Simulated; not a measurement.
AlCl2(CCH) (C2HAlCl2), relaxed as a singlet with RKS PBE0-D4/def2-SVP, starting from the GFN2-xTB geometry. Force threshold 0.02 eV/Å.

Start:

Cartesian coordinates in Å:
```
Al -0.9292 -0.2799 -0.7395
Cl -0.9401 -2.0810 -1.6679
Cl -2.4171 1.0726 -0.9989
C 0.5476 0.1650 0.4334
C 1.4679 0.4415 1.1662
H 2.2709 0.6818 1.8066
```

```
step  energy (eV)  largest force component (eV/Å)  SCF passes
   1  -33709.3926                           1.791          24
   2  -33709.4952                           0.295          31
   3  -33709.5010                           0.030          31
   4  -33709.5010                           0.003          20
```

Force components are those of the run's own axes.

End:

```xyz
6

Al   -0.894   -0.268   -0.711
Cl   -0.961   -2.106   -1.694
Cl   -2.454    1.080   -1.019
C     0.543    0.163    0.431
C     1.473    0.442    1.170
H     2.293    0.688    1.823
```

By distances, no bond broke or formed. The bond that changes most is Al1–Cl2, from 2.03 to 2.08 Å (atoms count from 1).

No frequencies were taken in this run, so the end may be a saddle point.

It took 5.5 s on 4 threads of Arm Neoverse V2 on a shared host.
